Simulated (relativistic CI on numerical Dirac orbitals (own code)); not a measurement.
**Line list: Electric-dipole lines, Ra⁸⁴⁺**

Calculated at this level of theory: Dirac-Coulomb-Breit CI, separate exchange-only KLI orbitals for each configuration, a model potential for QED, unscaled Slater integrals (own radial code, finite nucleus).

Configurations in the expansion (outside the closed core 1s2): 2s2, 2s 2p, 2p2, 2p 3s, 2p 3p, 2s 3s, 2s 3p, 2s 3d, 2s 4s, 2s 4p, 2s 4d, 2s 4f, 2s 5s, 2s 5p, 3s2, 2s 5d, 2s 5f, 2s 5g, 3s 3p, 3p2. Levels of other configurations are missing.

| λ vac (Å) | Lower | Upper | A (s⁻¹) | E lower (eV) | E upper (eV) |
| --- | --- | --- | --- | --- | --- |
| 0.7085 | 2s 2p 3P°_0 [2] | 2s 3d 3D_1 [21] | 2.28e+15 | 240.3 | 17740.3 |
| 0.7099 | 2s 2p 3P°_1 [3] | 2s 3d 3D_2 [22] | 3.50e+15 | 279.6 | 17745.7 |
| 0.8595 | 2s 2p 3P°_2 [5] | 2s 3d 3D_3 [25] | 3.43e+15 | 3565.1 | 17989.8 |
| 0.8648 | 2s 2p 1P°_1 [6] | 2s 3d 1D_2 [26] | 2.67e+15 | 3680.1 | 18016.4 |
| 2.4242 | 2s 3p 3P°_2 [19] | 2s 4d 3D_3 [43] | 3.63e+14 | 17700.6 | 22815.1 |
| 2.4250 | 2s 3p 1P°_1 [20] | 2s 4d 1D_2 [44] | 3.29e+14 | 17709.6 | 22822.4 |
| 2.4381 | 2s 3d 3D_1 [21] | 2s 4f 3F°_2 [46] | 6.36e+14 | 17740.3 | 22825.6 |
| 2.4410 | 2s 3d 3D_2 [22] | 2s 4f 3F°_3 [45] | 7.00e+14 | 17745.7 | 22824.9 |
| 2.5377 | 2s 3d 3D_3 [25] | 2s 4f 3F°_4 [47] | 7.21e+14 | 17989.8 | 22875.4 |
| 2.5507 | 2s 3d 1D_2 [26] | 2s 4f 1F°_3 [48] | 5.89e+14 | 18016.4 | 22877.2 |
| 5.2294 | 2s 4p 3P°_2 [39] | 2s 5d 3D_3 [57] | 7.42e+13 | 22692.8 | 25063.7 |
| 5.2530 | 2s 4d 3D_1 [41] | 2s 5f 3F°_2 [60] | 1.15e+14 | 22708.5 | 25068.8 |
| 5.2583 | 2s 4d 3D_2 [42] | 2s 5f 3F°_3 [59] | 1.27e+14 | 22710.7 | 25068.5 |
| 5.4396 | 2s 4d 3D_3 [43] | 2s 5f 3F°_4 [61] | 1.35e+14 | 22815.1 | 25094.4 |
| 5.4543 | 2s 4d 1D_2 [44] | 2s 5f 1F°_3 [63] | 1.29e+14 | 22822.4 | 25095.5 |
| 5.4610 | 2s 4f 3F°_3 [45] | 2s 5g 3G_4 [62] | 2.19e+14 | 22824.9 | 25095.2 |
| 5.4618 | 2s 4f 3F°_2 [46] | 2s 5g 3G_3 [64] | 2.08e+14 | 22825.6 | 25095.6 |
| 5.5466 | 2s 4f 3F°_4 [47] | 2s 5g 3G_5 [65] | 2.22e+14 | 22875.4 | 25110.7 |
| 5.5503 | 2s 4f 1F°_3 [48] | 2s 5g 1G_4 [66] | 2.16e+14 | 22877.2 | 25111.0 |
| 11.331 | 2s 3s 3S_1 [11] | 2s 3p 3P°_2 [19] | 8.73e+12 | 16606.5 | 17700.6 |

Terms are leading LS components. Brackets give the number of a level in order of energy, since labels repeat. The list gives strong lines, with weight on those to low levels, without lines whose two gauges differ by over a factor of 2.5, among the lowest 66 of 76 levels, so that lines to higher ones, which can be the strongest, are missing. Levels whose partners in the same complex of configurations lie outside the list can be far off, and so can their lines. Rates are taken at the computed energies, electric ones in the length gauge.

At this charge energies of transitions that change n are usually good to better than 1 %, and those within a shell (Δn = 0) to a few per cent.

LS names give the leading component of a level, which can be under half, so a name can repeat, a term be missing and a line seem to break the LS rules.

Cost: the run behind this took 1.1 s (wall time) on one thread (processor not recorded).
